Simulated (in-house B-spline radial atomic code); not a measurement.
Ionisation energies along the 42-electron series, configuration [Kr] 4d6, as differences of self-consistent energies. Dirac energy differences include first-order Breit, QED and recoil terms. NIST's values go from ground level to ground level; the uncertainty of those that are theory runs from under 0.1 % in few-electron ions to several per cent in heavy many-electron ones. Computed with a B-spline radial code for spherical atoms: Dirac-Hartree-Fock, average of the configuration, finite nuclei.

For ions that NIST doesn't list, the configuration is carried over from the isoelectronic series.

| ion | configuration after | ionisation energy (eV) | IE/(q+1)² (eV) | Breit and QED recoil part (eV) | tabulated value (eV) | tabulated kind | computed minus tabulated (eV) |
| --- | --- | --- | --- | --- | --- | --- | --- |
| Db63+ | [Kr] 4d5 | 4370.8 | 1.0671 | -3.8227 | 4326 | tabulated theory | 45 |
| Sg64+ | [Kr] 4d5 | 4497.4 | 1.0645 | -3.9911 | 4450 | tabulated theory | 47 |
| Bh65+ | [Kr] 4d5 | 4625.9 | 1.062 | -4.1644 | 4580 | tabulated theory | 46 |
| Hs66+ | [Kr] 4d5 | 4756.3 | 1.0595 | -4.3428 | 4700 | tabulated theory | 56 |
| Mt67+ | [Kr] 4d5 | 4888.4 | 1.0572 | -4.5262 | 4830 | tabulated theory | 58 |
| Ds68+ | [Kr] 4d5 | 5022.5 | 1.0549 | -4.7147 | 4960 | tabulated theory | 62 |
| Rg69+ | [Kr] 4d5 | ? | ? | ? | - | - | - |
| Cn70+ | [Kr] 4d5 | ? | ? | ? | - | - | - |
| Fl72+ | [Kr] 4d5 | 5577.0 | 1.0465 | -5.5191 | - | - | - |
| Mc73+ | [Kr] 4d5 | ? | ? | ? | - | - | - |
| Lv74+ | [Kr] 4d5 | 5865.4 | 1.0427 | -5.9518 | - | - | - |
| Ts75+ | [Kr] 4d5 | 6012.4 | 1.0409 | -6.1759 | - | - | - |
| Og76+ | [Kr] 4d5 | 6161.2 | 1.0392 | -6.4052 | - | - | - |

(1) Fill in the row of Rg69+.

(2) Fill in the row of Cn70+.

(3) Fill in the row of Mc73+.

Where a p, d or f electron is removed, the computed value is a mean over both j, so it misses the tabulated one by a part of the spin-orbit splitting; averaging over terms and missing correlation add to the gap, relatively most at low charge.

## Answers

(1) ionisation energy (eV): 5158.3; IE/(q+1)² (eV): 1.0527; Breit and QED recoil part (eV): -4.9082.

(2) ionisation energy (eV): 5296.0; IE/(q+1)² (eV): 1.0506; Breit and QED recoil part (eV): -5.1067.

(3) ionisation energy (eV): 5720.2; IE/(q+1)² (eV): 1.0446; Breit and QED recoil part (eV): -5.7329.

Time and hardware: 26 timed runs behind this took 0.52 to 1.1 s of wall time each (median 0.69 s), on one thread (processor not recorded).
